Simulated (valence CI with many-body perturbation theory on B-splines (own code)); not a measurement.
E1 transitions of Th8+

Computed by configuration interaction combined with many-body perturbation theory (CI+MBPT): four valence electrons over a frozen Dirac-Fock core [Xe] 4f14 5d10, radial functions for each j: 7 s, 7 p, 7 d, 7 f, 4 g, 2 h, with the one-electron correlation potential Σ1 (screened to all orders), the two-electron term Σ2, the three-electron term Σ3, Breit, model QED; selected single and double excitations, second order for the rest, scaled by the run's own slope (own B-spline code, finite nucleus).

No measured spectrum was set against this ion. As an estimate, levels hold to about 250 cm⁻¹ or 0.2 % of their energy and the worst to 1 %, as in measured heavy ions of charge 2 to 7; those with d or f electrons hold less well. The list stops below the first excitations out of the core.

Lines 201 to 250 of 532 in falling wavelength, among levels below 57.841 eV, chosen from the strongest by gf and those to the six lowest levels. Wavelengths and rates use the calculated energies, so an error of 500 cm⁻¹ moves a line at 70.98 nm by 0.35 % and its rate by three times that or more. Electric multipoles are in the length gauge, E1 and E2 with the static RPA response of the core. Weak lines are less certain than strong ones. Lines between different terms over intervals too small for the method are left out, as are lines whose strength nearly cancels. Where a level lies close to another of its J and parity, the split of strength between their lines is uncertain. The highest levels of a list are the least certain.

Levels are named by their leading jj configuration (3d3/2^4 stands for four electrons in 3d with j = 3/2), which in mixed levels can hold well under half, so a name can repeat and another be missing. Letters in brackets count levels of one name in rising energy.

```csv
λ vac (nm),Upper,Lower,A (s⁻¹),S (a.u.) with core polarisation,S without
70.98,(5f5/2 6s 6p1/2^2) J=3,(5f7/2 6s^2 6p1/2) J=3,6.15e+07,7.59e-02,1.24e-01
70.96,(6s^2 6p3/2 6d5/2) J=3,(5f7/2 6s^2 6p3/2) J=3,1.10e+08,1.36e-01,1.55e-01
70.90,(6s^2 6p3/2 6d5/2) J=1,(5f5/2 6s^2 6p3/2) J=1,2.57e+08,1.35e-01,1.80e-01
70.83,(5f7/2 6s 6p1/2 6p3/2) J=3 [b],(5f7/2 6s^2 6p3/2) J=3,2.70e+08,3.32e-01,4.93e-01
70.80,(5f7/2 6s 6p1/2^2) J=4,(5f7/2 6s^2 6p1/2) J=4,5.69e+08,8.98e-01,1.33e+00
70.44,(6s 6p1/2^2 6d5/2) J=3,(6s^2 6p1/2 6d5/2) J=2,3.15e+08,3.80e-01,5.85e-01
70.23,(5f5/2 6s 6p1/2 6p3/2) J=4 [b],(5f7/2 6s^2 6p3/2) J=4,3.70e+08,5.68e-01,8.36e-01
70.02,(6s^2 6p1/2 7p1/2) J=0,(6s^2 6p1/2 6d3/2) J=1,5.13e+09,8.69e-01,8.64e-01
69.95,(6s 6p1/2^2 6d5/2) J=3,(6s^2 6p1/2 6d5/2) J=3,7.69e+07,9.10e-02,1.69e-01
69.75,(5f7/2 6s 6p1/2 6p3/2) J=4 [b],(5f5/2 6s^2 6p3/2) J=4,1.86e+08,2.80e-01,4.15e-01
69.70,(5f7/2 6s 6p1/2 6p3/2) J=4 [c],(5f7/2 6s^2 6p3/2) J=3,1.08e+08,1.63e-01,2.53e-01
69.62,(5f7/2 6s 6p1/2 6p3/2) J=3 [b],(5f5/2 6s^2 6p3/2) J=2,7.69e+07,8.97e-02,1.33e-01
69.57,(5f7/2 6s 6p1/2^2) J=4,(5f7/2 6s^2 6p1/2) J=3,5.04e+08,7.54e-01,1.13e+00
69.48,(5f5/2 6s 6p1/2 6p3/2) J=3 [c],(5f5/2 6s^2 6p3/2) J=3,2.42e+08,2.80e-01,4.03e-01
69.29,(5f7/2 6s 6p1/2 6p3/2) J=3 [c],(5f7/2 6s^2 6p3/2) J=2,7.92e+07,9.10e-02,1.31e-01
69.22,(6s 6p1/2 6p3/2^2) J=2,(5f5/2 6s^2 6p1/2) J=2,3.74e+07,3.06e-02,5.55e-02
69.18,(6s 6p1/2^2 6d5/2) J=2,(6s^2 6p1/2 6d5/2) J=2,8.73e+07,7.13e-02,1.16e-01
69.01,(5f5/2 6s 6p1/2 6p3/2) J=1 [c],(5f7/2 6s^2 6p3/2) J=2,3.10e+08,1.51e-01,2.13e-01
68.93,(6s^2 6p3/2 6d5/2) J=1,(5f5/2 6s^2 6p3/2) J=2,2.57e+08,1.25e-01,1.71e-01
68.86,(6s 6p1/2 6p3/2^2) J=2,(5f7/2 6s^2 6p1/2) J=3,6.68e+07,5.38e-02,5.79e-02
68.80,(5f5/2 6s 6p1/2 6p3/2) J=2 [d],(5f7/2 6s^2 6p3/2) J=2,5.03e+07,4.04e-02,5.61e-02
68.80,(5f5/2 6s 6p1/2 6p3/2) J=2 [c],(5f7/2 6s^2 6p3/2) J=3,2.28e+08,1.83e-01,2.07e-01
68.74,(5f5/2 6s 6p1/2^2) J=2,(5f5/2 6s^2 6p1/2) J=3,9.22e+08,7.39e-01,1.05e+00
68.71,(6s 6p1/2^2 6p3/2) J=2,(6s^2 6p1/2 6p3/2) J=1,4.92e+08,3.94e-01,6.19e-01
68.48,(6s 6p1/2 6p3/2^2) J=1 [a],(6s^2 6p3/2^2) J=0,2.61e+08,1.24e-01,1.92e-01
68.41,(6s^2 6p3/2 6d5/2) J=3,(5f5/2 6s^2 6p3/2) J=4,4.49e+08,4.97e-01,5.94e-01
68.22,(5f5/2 6s 6p1/2 6p3/2) J=3 [d],(5f7/2 6s^2 6p3/2) J=4,2.04e+07,2.24e-02,3.81e-02
67.66,(5f5/2 6s 6p1/2 6p3/2) J=2 [c],(5f5/2 6s^2 6p3/2) J=2,1.46e+08,1.12e-01,1.42e-01
67.53,(5f7/2 6s 6p1/2 6p3/2) J=5 [b],(5f7/2 6s^2 6p3/2) J=5,1.39e+07,2.32e-02,3.98e-02
67.48,(5f7/2 6s 6p1/2 6p3/2) J=2 [a],(5f5/2 6s^2 6p3/2) J=3,3.41e+08,2.59e-01,3.43e-01
67.24,(5f7/2 6s 6p1/2 6p3/2) J=4 [c],(5f5/2 6s^2 6p3/2) J=4,2.43e+07,3.29e-02,5.20e-02
67.23,(5f5/2 6s 6p1/2 6p3/2) J=2 [e],(5f7/2 6s^2 6p3/2) J=2,6.60e+07,4.95e-02,8.78e-02
67.18,(5f7/2 6s 6p1/2 6p3/2) J=2 [b],(5f5/2 6s^2 6p3/2) J=1,4.59e+07,3.44e-02,4.80e-02
66.94,(5f5/2 6s 6p1/2 6p3/2) J=4 [b],(5f7/2 6s^2 6p3/2) J=3,7.32e+07,9.75e-02,1.44e-01
66.88,(6s 6p1/2^2 6d3/2) J=1,(6s^2 6p1/2 6d3/2) J=2 [b],9.98e+07,4.42e-02,1.47e-02
66.69,(5f7/2 6s 6p1/2 6p3/2) J=1,(5f5/2 6s^2 6p3/2) J=1,8.07e+07,3.54e-02,4.83e-02
66.62,(6s 6p1/2^2 6d3/2) J=1,(6s^2 6p1/2 6d3/2) J=2 [a],9.55e+07,4.18e-02,1.53e-02
66.61,(5f7/2 6s 6p1/2 6p3/2) J=4 [d],(5f7/2 6s^2 6p3/2) J=4,2.02e+08,2.65e-01,4.09e-01
66.50,(5f5/2 6s 6p1/2 6p3/2) J=4 [b],(5f7/2 6s^2 6p3/2) J=5,2.81e+07,3.67e-02,4.49e-02
66.48,(5f7/2 6s 6p1/2 6p3/2) J=2 [b],(5f7/2 6s^2 6p3/2) J=3,1.88e+08,1.37e-01,1.76e-01
66.38,(5f5/2 6s 6p1/2^2) J=3,(5f5/2 6s^2 6p1/2) J=3,5.27e+08,5.32e-01,7.56e-01
66.31,(6s^2 6p3/2 6d5/2) J=3,(5f5/2 6s^2 6p3/2) J=3,2.08e+08,2.09e-01,3.08e-01
66.20,(5f7/2 6s 6p1/2 6p3/2) J=3 [b],(5f5/2 6s^2 6p3/2) J=3,5.23e+08,5.24e-01,7.70e-01
66.09,(5f7/2 6s 6p1/2 6p3/2) J=3 [c],(5f7/2 6s^2 6p3/2) J=4,2.42e+08,2.41e-01,3.60e-01
65.88,(5f7/2 6s 6p1/2 6p3/2) J=2 [c],(5f7/2 6s^2 6p3/2) J=2,5.66e+08,3.99e-01,5.85e-01
65.79,(6s^2 6p1/2 6d5/2) J=3,(6s^2 6p3/2^2) J=2,2.83e+08,2.78e-01,4.25e-01
65.37,(6s^2 6p1/2 6d5/2) J=2,(6s^2 6p3/2^2) J=2,3.25e+07,2.24e-02,3.66e-02
65.29,(6s 6p1/2^2 6d3/2) J=2,(6s^2 6p1/2 6d3/2) J=2 [b],2.99e+08,2.05e-01,3.23e-01
65.27,(5f7/2 6s 6p1/2^2) J=3,(5f7/2 6s^2 6p1/2) J=4,7.85e+08,7.54e-01,1.13e+00
65.21,(5f7/2 6s 6p1/2 6p3/2) J=4 [c],(5f5/2 6s^2 6p3/2) J=3,2.51e+08,3.09e-01,4.66e-01
```

Cost: the calculation behind this took 4.1 min on one thread of Intel Xeon at 2.3 GHz. The host was shared with other jobs.
